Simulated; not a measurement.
Values are calculated unless marked as measured or tabulated.
All-electron atom: the radon ion Rn80+ in [He] 2s2 2p2 (the NIST ground configuration). Code: a radial shooting solver on a logarithmic mesh with Libxc functionals. Model: Dirac Kohn-Sham, exchange-only PBE, spin-unpolarised, spherical densities, finite nucleus; open shells fill j = l - 1/2 first; Fermi nuclear charge, rms radius 5.6915 fm.

Spin-orbit splittings of the eigenvalues, e(l+1/2) - e(l-1/2), with zeta = 2 splitting/(2l+1) and mean radii in bohr:

shell  occ.  splitting (eV)  zeta (eV)  <r> j=l-1/2  <r> j=l+1/2
2p        2            2973       1982      0.04923      0.05802
3p        0               ?          ?       0.1336       0.1463

Estimate the 3p splitting.

Answer. 862.1 eV (zeta = 574.7 eV).

Cost: the calculation behind this took 0.03 s of wall time on one thread (processor not recorded).
